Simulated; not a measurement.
Cm III, configuration [Xe] 4f14 5d10 5f8 6s1.5 6p6 7p0.5 (fractional occupations, a model configuration).

All-electron calculation, scalar-relativistic Kohn-Sham, PW91, spin-polarised, spherical densities, finite nucleus; open shells are filled with parallel spins first (spin-orbit coupling, left out, can overturn this in heavy ions); Fermi nuclear charge, rms radius 5.8153 fm. Program: a radial shooting solver on a logarithmic mesh with Libxc functionals.

Energy parts (Ry):
total: -62400.5163
kinetic: 74666.2122
electron-nucleus: -159020.6667
Hartree: 22978.0888
exchange-correlation: -1024.1506

Orbitals (lengths in bohr, moments of r in powers of bohr; r(90%) holds 90 % of the orbital's charge):
orbital  occ.  eigenvalue (Ry)  r(90%)       <r^4>   <1/r>
1s up       1        -9461.031  0.0238   1.557e-07   132.6
1s down     1        -9461.028  0.0238   1.557e-07   132.6
2s up       1        -1799.527  0.0841  0.00002087   31.29
2s down     1        -1799.524  0.0841  0.00002086   31.29
2p up       3        -1472.941  0.0830  0.00001984   25.51
2p down     3        -1472.938  0.0830  0.00001984   25.51
3s up       1        -461.4712   0.204   0.0007340   11.49
3s down     1        -461.4192   0.204   0.0007339   11.49
3p up       3        -371.6936   0.215   0.0009043   9.880
3p down     3        -371.6390   0.215   0.0009041   9.880
3d up       5        -298.6080   0.203   0.0007023   9.118
3d down     5        -298.5648   0.203   0.0007021   9.119
4s up       1        -121.3492   0.427     0.01450   5.030
4s down     1        -121.3139   0.427     0.01450   5.029
4p up       3        -92.05746   0.467     0.02056   4.376
4p down     3        -92.02724   0.467     0.02055   4.376
4d up       5        -64.26746   0.495     0.02551   3.952
4d down     5        -64.23394   0.495     0.02547   3.952
4f up       7        -35.46552   0.505     0.02743   3.613
4f down     7        -35.41406   0.504     0.02733   3.613
5s up       1        -28.40310   0.866      0.2484   2.298
5s down     1        -28.23821   0.864      0.2460   2.305
5p up       3        -19.17663   0.986      0.4154   1.969
5p down     3        -18.96244   0.983      0.4105   1.977
5d up       5         -9.91960    1.17      0.8255   1.644
5d down     5         -9.65798    1.17      0.8173   1.652
5f up       7         -1.58456    1.97       7.144   1.084
5f down     1         -1.31493    2.07       9.123   1.063
6s up       1         -5.22585    1.91       5.866  0.9823
6s down   0.5         -4.95473    1.93       6.145  0.9715
6p up       3         -3.02391    2.40       14.51  0.7739
6p down     3         -2.81871    2.46       15.86  0.7566
7p up     0.5         -0.82815    6.12       602.6  0.2905
7p down     0         -0.76119    5.91       536.4  0.2990

The highest occupied level is 7p up at -11.268 eV. Spin moment in Bohr magnetons: 7. Summed over all electrons, <r^2> = 63.15 bohr^2, which gives a Langevin (diamagnetic) susceptibility term of -50 x 10^-6 cm^3/mol. The density falls to 0.001 e/bohr^3 at r = 4.08 bohr. The electron density at the nucleus is 9.65e+06 e/bohr^3 (large components only).

The run behind this needed 0.35 s (wall time) on one thread (processor not recorded).
